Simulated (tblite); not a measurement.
A geometry optimisation, step by step.

Compound: C₇H₁₂AlBr.
SMILES with atom numbers: `[CH3:1][CH2:2][C:3]1=[C:4]([AlH:5][Br:6])[CH2:7][CH2:8][CH2:9]1` (hydrogens: H10, H11, H12 on C1; H13, H14 on C2; H15 on Al5; H16, H17 on C7; H18, H19 on C8; H20, H21 on C9)

Computed with GFN2-xTB (tblite), gas phase: L-BFGS steps from a force-field or distance-geometry start until the largest atomic force falls under 0.01 eV/Å. 8 of its 84 geometries are shown.

Step 0: E = -715.4933 eV, largest atomic force 3.352 eV/Å
```
atom  x, y, z in Å  |  force x, y, z in eV/Å
C1     -2.533   -0.158   -0.297   -2.720   1.044   1.005
C2     -1.464   -1.087    0.040    1.416  -3.038  -0.014
C3     -0.074   -0.551    0.141    0.236  -0.178  -0.047
C4      0.375    0.688   -0.052   -0.744   0.693  -0.280
Al5    -0.621    2.322   -0.512    0.481   1.131   0.049
Br6    -0.861    4.116    1.030   -0.030  -1.043  -0.891
C7      1.871    0.719    0.161    0.152   0.464   0.682
C8      2.332   -0.722   -0.008   -0.416   0.049  -0.778
C9      1.097   -1.438    0.488   -0.520  -0.482   1.327
H10    -2.476    0.351   -1.249    0.464   0.049  -0.425
H11    -2.607    0.623    0.495    0.034  -0.046  -0.267
H12    -3.551   -0.665   -0.288    1.127   0.415  -0.021
H13    -1.678   -1.726    0.963    0.078   0.998  -0.829
H14    -1.408   -1.864   -0.778   -0.051   0.397   0.475
H15    -0.542    2.775   -2.066   -0.306  -0.131   0.736
H16     1.989    0.985    1.242    0.374   0.286  -0.804
H17     2.343    1.421   -0.530    0.194   0.087   0.415
H18     3.218   -0.977    0.576   -0.035   0.071  -0.357
H19     2.443   -0.943   -1.088    0.348   0.073   0.490
H20     1.159   -1.403    1.609   -0.144  -0.553  -0.606
H21     0.980   -2.449    0.121    0.063  -0.286   0.140
```

Step 12: E = -716.0816 eV, largest atomic force 0.186 eV/Å
```
atom  x, y, z in Å  |  force x, y, z in eV/Å
C1     -2.544   -0.133   -0.268   -0.004   0.044   0.056
C2     -1.445   -1.146    0.020   -0.006  -0.039  -0.006
C3     -0.067   -0.576    0.135   -0.053   0.063  -0.019
C4      0.347    0.689   -0.052   -0.056   0.008   0.002
Al5    -0.500    2.384   -0.551   -0.059  -0.164  -0.066
Br6    -0.915    4.023    0.938   -0.045   0.056   0.040
C7      1.861    0.745    0.183   -0.075   0.028   0.003
C8      2.293   -0.713    0.007   -0.034   0.042   0.034
C9      1.077   -1.485    0.524   -0.081   0.034   0.022
H10    -2.386    0.355   -1.235    0.041  -0.007   0.045
H11    -2.573    0.638    0.507    0.043   0.030   0.002
H12    -3.516   -0.628   -0.284    0.090   0.077  -0.044
H13    -1.678   -1.682    0.949    0.019   0.043  -0.040
H14    -1.444   -1.895   -0.781    0.045  -0.011   0.042
H15    -0.658    2.822   -2.015   -0.039   0.008   0.017
H16     2.062    1.092    1.204   -0.007  -0.031  -0.058
H17     2.358    1.441   -0.503    0.010  -0.100   0.004
H18     3.214   -0.943    0.539    0.020  -0.061  -0.027
H19     2.422   -0.920   -1.059    0.084  -0.024   0.074
H20     1.104   -1.555    1.617    0.039  -0.047  -0.007
H21     0.977   -2.496    0.126    0.068   0.052  -0.073
```

Step 24: E = -716.1241 eV, largest atomic force 0.185 eV/Å
```
atom  x, y, z in Å  |  force x, y, z in eV/Å
C1     -2.481   -0.077   -0.258    0.016   0.049   0.011
C2     -1.441   -1.142    0.043   -0.038   0.051  -0.017
C3     -0.060   -0.584    0.149    0.002  -0.098  -0.035
C4      0.343    0.681   -0.056    0.049  -0.080  -0.016
Al5    -0.614    2.314   -0.570    0.049   0.091   0.154
Br6    -1.023    3.986    0.901   -0.044  -0.067  -0.009
C7      1.854    0.743    0.167    0.053  -0.069  -0.002
C8      2.301   -0.719    0.041   -0.009  -0.028   0.054
C9      1.075   -1.513    0.504    0.030   0.029  -0.028
H10    -2.246    0.424   -1.204   -0.047  -0.012  -0.025
H11    -2.481    0.677    0.534   -0.001   0.085   0.069
H12    -3.482   -0.497   -0.318   -0.006  -0.027  -0.061
H13    -1.694   -1.655    0.976    0.004   0.005   0.012
H14    -1.441   -1.899   -0.747   -0.055  -0.014  -0.008
H15    -0.800    2.806   -2.006   -0.057  -0.078  -0.098
H16     2.050    1.137    1.170    0.039  -0.035   0.025
H17     2.363    1.399   -0.543   -0.039  -0.002  -0.036
H18     3.193   -0.948    0.623    0.003   0.043  -0.051
H19     2.492   -0.946   -1.012    0.058   0.029   0.112
H20     1.091   -1.681    1.588    0.011   0.034  -0.071
H21     0.994   -2.490    0.018   -0.018   0.096   0.022
```

Step 36: E = -716.1542 eV, largest atomic force 0.073 eV/Å
```
atom  x, y, z in Å  |  force x, y, z in eV/Å
C1     -2.447   -0.006   -0.253   -0.032   0.049   0.022
C2     -1.448   -1.108    0.050   -0.010  -0.007   0.000
C3     -0.045   -0.598    0.129    0.007   0.022  -0.029
C4      0.367    0.668   -0.053    0.019   0.009  -0.045
Al5    -0.659    2.270   -0.544   -0.020  -0.047  -0.038
Br6    -1.169    3.920    0.909   -0.015   0.012   0.017
C7      1.876    0.727    0.153    0.012   0.036   0.024
C8      2.334   -0.733    0.074    0.015   0.022  -0.005
C9      1.088   -1.534    0.464    0.003  -0.011  -0.001
H10    -2.176    0.501   -1.187   -0.044  -0.020  -0.050
H11    -2.444    0.740    0.549   -0.006   0.046   0.057
H12    -3.459   -0.390   -0.348   -0.004  -0.037  -0.012
H13    -1.706   -1.594    0.996   -0.003   0.008   0.023
H14    -1.513   -1.879   -0.724    0.052  -0.009  -0.025
H15    -0.960    2.656   -2.004    0.003  -0.009   0.027
H16     2.080    1.150    1.141    0.053   0.029   0.027
H17     2.367    1.364   -0.588    0.022  -0.003   0.000
H18     3.188   -0.934    0.719   -0.006  -0.026   0.021
H19     2.621   -0.971   -0.951   -0.013  -0.009  -0.015
H20     1.081   -1.751    1.536   -0.018  -0.012   0.026
H21     1.015   -2.483   -0.068   -0.016  -0.040  -0.023
```

Step 47: E = -716.1610 eV, largest atomic force 0.041 eV/Å
```
atom  x, y, z in Å  |  force x, y, z in eV/Å
C1     -2.455    0.010   -0.252   -0.013  -0.005   0.016
C2     -1.439   -1.081    0.044   -0.017  -0.014   0.001
C3     -0.032   -0.580    0.121   -0.026   0.004  -0.013
C4      0.397    0.681   -0.058   -0.016   0.004   0.005
Al5    -0.682    2.248   -0.543    0.020   0.019  -0.020
Br6    -1.215    3.889    0.912   -0.022   0.011   0.013
C7      1.904    0.726    0.157    0.003   0.025   0.004
C8      2.345   -0.742    0.088   -0.004   0.003   0.003
C9      1.086   -1.534    0.456   -0.037  -0.003  -0.004
H10    -2.222    0.510   -1.200    0.006  -0.023   0.005
H11    -2.456    0.762    0.547    0.010   0.000  -0.007
H12    -3.461   -0.400   -0.326    0.016   0.003   0.012
H13    -1.692   -1.565    0.994    0.005  -0.001  -0.016
H14    -1.499   -1.855   -0.728    0.013   0.015   0.006
H15    -1.001    2.618   -2.000   -0.010   0.008  -0.006
H16     2.119    1.161    1.137    0.003  -0.008   0.022
H17     2.403    1.347   -0.590    0.028   0.002  -0.018
H18     3.186   -0.958    0.744    0.015   0.000   0.032
H19     2.644   -0.977   -0.935   -0.007  -0.038  -0.015
H20     1.056   -1.770    1.525    0.027   0.011  -0.006
H21     1.004   -2.475   -0.091    0.007  -0.013  -0.015
```

Step 59: E = -716.1626 eV, largest atomic force 0.017 eV/Å
```
atom  x, y, z in Å  |  force x, y, z in eV/Å
C1     -2.457    0.011   -0.248    0.002  -0.002   0.001
C2     -1.437   -1.077    0.044    0.001   0.008  -0.007
C3     -0.031   -0.571    0.119    0.004  -0.004  -0.008
C4      0.403    0.688   -0.063    0.002  -0.002   0.003
Al5    -0.679    2.256   -0.549   -0.006   0.001   0.011
Br6    -1.246    3.884    0.913   -0.003  -0.007  -0.007
C7      1.913    0.725    0.154    0.002  -0.002   0.003
C8      2.347   -0.746    0.091    0.001  -0.004   0.001
C9      1.081   -1.532    0.453    0.006  -0.003  -0.005
H10    -2.233    0.499   -1.204   -0.003   0.000   0.010
H11    -2.448    0.770    0.544    0.009   0.004  -0.003
H12    -3.463   -0.400   -0.306   -0.006  -0.003   0.006
H13    -1.684   -1.568    0.991   -0.001   0.004  -0.004
H14    -1.491   -1.846   -0.733   -0.004  -0.005  -0.003
H15    -1.016    2.623   -2.003    0.008   0.006  -0.002
H16     2.128    1.156    1.137   -0.009   0.011   0.010
H17     2.422    1.341   -0.591   -0.002  -0.004  -0.009
H18     3.179   -0.964    0.759   -0.001   0.006  -0.006
H19     2.652   -0.992   -0.927    0.003  -0.005   0.006
H20     1.052   -1.772    1.520    0.001   0.004  -0.001
H21     0.997   -2.469   -0.100   -0.005  -0.005   0.003
```

Step 71: E = -716.1631 eV, largest atomic force 0.022 eV/Å
```
atom  x, y, z in Å  |  force x, y, z in eV/Å
C1     -2.456    0.013   -0.243   -0.011  -0.002   0.009
C2     -1.436   -1.077    0.037    0.006  -0.010   0.002
C3     -0.029   -0.573    0.110    0.004   0.008   0.002
C4      0.405    0.686   -0.069    0.005   0.007   0.000
Al5    -0.680    2.255   -0.547    0.007  -0.012  -0.017
Br6    -1.274    3.877    0.910   -0.003  -0.001   0.009
C7      1.914    0.723    0.151    0.000   0.008  -0.001
C8      2.349   -0.749    0.095   -0.002   0.010   0.000
C9      1.081   -1.534    0.450   -0.004   0.001   0.005
H10    -2.246    0.498   -1.204    0.002   0.002   0.003
H11    -2.430    0.775    0.545    0.002   0.004   0.001
H12    -3.464   -0.394   -0.282   -0.005   0.002  -0.002
H13    -1.678   -1.570    0.985   -0.007  -0.002  -0.007
H14    -1.497   -1.844   -0.742    0.001   0.003   0.001
H15    -1.004    2.636   -2.002    0.008  -0.004   0.003
H16     2.126    1.160    1.133   -0.001  -0.006  -0.007
H17     2.425    1.335   -0.596   -0.004   0.000  -0.002
H18     3.177   -0.963    0.769    0.000  -0.001   0.001
H19     2.662   -0.998   -0.920    0.000   0.001   0.002
H20     1.046   -1.768    1.519    0.000  -0.005   0.000
H21     0.999   -2.473   -0.099    0.002  -0.003  -0.002
```

Step 83: E = -716.1635 eV, largest atomic force 0.010 eV/Å
```
atom  x, y, z in Å  |  force x, y, z in eV/Å
C1     -2.456    0.017   -0.234   -0.001   0.000   0.004
C2     -1.437   -1.077    0.034    0.000   0.000  -0.001
C3     -0.030   -0.574    0.109   -0.001   0.004  -0.001
C4      0.405    0.685   -0.073    0.003   0.003  -0.001
Al5    -0.678    2.252   -0.556   -0.002   0.001  -0.005
Br6    -1.298    3.853    0.913   -0.004   0.003  -0.002
C7      1.913    0.724    0.146    0.003  -0.003   0.001
C8      2.350   -0.748    0.100   -0.001  -0.003   0.000
C9      1.081   -1.534    0.451   -0.004   0.002   0.000
H10    -2.256    0.502   -1.197    0.002   0.004   0.005
H11    -2.417    0.779    0.555   -0.001  -0.001   0.006
H12    -3.467   -0.384   -0.261    0.003  -0.007  -0.006
H13    -1.680   -1.579    0.976    0.005   0.001  -0.001
H14    -1.498   -1.836   -0.752   -0.005   0.000  -0.001
H15    -0.976    2.640   -2.013    0.003   0.002   0.001
H16     2.125    1.168    1.124    0.002  -0.002  -0.001
H17     2.422    1.332   -0.605   -0.002  -0.002  -0.001
H18     3.175   -0.957    0.778   -0.002  -0.001   0.006
H19     2.669   -1.002   -0.912    0.000   0.003  -0.004
H20     1.043   -1.772    1.519    0.003  -0.004  -0.004
H21     1.001   -2.472   -0.102    0.000   0.000   0.006
```

Q: Summarise the path.

A: The energy falls by 15.46 kcal/mol from step 0 to step 83; nine tenths of that is first reached at step 17. It falls at every step. The largest force goes from 3.352 to 0.010 eV/Å. Among the bonds Al5–Br6 changes most, from 2.378 to 2.260 Å; the atoms move by 0.243 Å rms after alignment.

Q: Follow the three bonds and two angles with the largest change from start to end.

A: 
```
step  E above end (kcal/mol)  largest force (eV/Å)  Al5–Br6 (Å)  Al5–H15 (Å)  C1–C2 (Å)  C4–Al5–H15 (°)  C2–C1–H10 (°)
   0                   15.46                 3.352        2.378        1.620      1.456           115.5          117.7
   4                    3.59                 0.677        2.238        1.527      1.530           116.2          111.6
   7                    2.54                 0.239        2.267        1.524      1.519           120.0          110.8
  11                    1.99                 0.193        2.253        1.540      1.523           121.8          110.9
  14                    1.72                 0.170        2.260        1.528      1.520           123.5          111.1
  18                    1.43                 0.133        2.260        1.545      1.520           124.7          110.6
  22                    1.09                 0.134        2.257        1.536      1.520           124.9          110.3
  25                    0.81                 0.173        2.264        1.531      1.517           124.8          110.0
  29                    0.49                 0.140        2.255        1.542      1.519           123.1          109.6
  32                    0.33                 0.076        2.263        1.533      1.520           122.8          109.8
  36                    0.22                 0.073        2.258        1.539      1.518           122.9          110.0
  40                    0.13                 0.062        2.260        1.536      1.521           122.7          110.0
  43                    0.10                 0.052        2.260        1.536      1.519           122.6          110.3
  47                    0.06                 0.041        2.258        1.537      1.520           122.7          110.7
  51                    0.04                 0.044        2.259        1.536      1.519           123.0          110.6
  54                    0.03                 0.017        2.259        1.538      1.519           123.0          110.5
  58                    0.02                 0.019        2.261        1.537      1.520           123.0          110.4
  61                    0.02                 0.017        2.259        1.538      1.519           123.0          110.4
  65                    0.01                 0.014        2.260        1.537      1.519           123.1          110.3
  69                    0.01                 0.013        2.260        1.537      1.519           123.0          110.4
  72                    0.01                 0.025        2.259        1.538      1.519           122.8          110.6
  76                    0.01                 0.019        2.261        1.536      1.519           122.8          110.6
  79                    0.00                 0.014        2.260        1.536      1.519           122.8          110.6
  83                    0.00                 0.010        2.260        1.537      1.519           122.8          110.5
```

The cost below is that of the whole relaxation. Time: 0.94 s of wall time. Hardware: an Intel Xeon Platinum 8488C with one thread, no GPU (shared host).
